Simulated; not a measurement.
Consider the ligand exchange at the Al–C bond: `CC[CH](F)[AlH2]` + `C[NH][AlH2]` → `C[N]([AlH2])[AlH2]` + `CCCF`.

Computed with an electronic-structure code on PBE0-D4/def2-TZVP structures; ΔE is electronic, products minus reactants. CCSD(T)/CBS is the MP2 limit (def2-TZVPP, def2-QZVPP) plus CCSD(T) − MP2 in def2-TZVPP, frozen cores. DFT in def2-TZVPP. B3LYP here is the variant with VWN-RPA as its local correlation; programs differ in this. One conformer a species, not always the lowest.

```tsv
level	ΔE (eV)
r2SCAN-D4	-1.22
B3LYP	-1.17
```

Problem. What does CCSD(T)/CBS give? (Best estimate.)

Solution. The calculation gave: -1.24 eV. The listed levels differ from it by 0.02, 0.07 eV.

Largest T1 diagnostic among the species: 0.012.

From PBE to PBE0 (25 % exact exchange), in def2-TZVPP and without D4, ΔE moves by −0.05 eV.

CCSD(T)/CBS has its own doubt, a few kJ/mol and more with outer-core shells, so smaller differences from it don't rank the levels.

Wall times of runs on species here: CCSD(T)/def2-TZVPP single point (4 runs), 20 s to 8.2 min each. They ran on 2 to 4 threads of Arm Neoverse V1 or Intel Xeon Platinum 8175M (where recorded). Some shared hosts; development build.
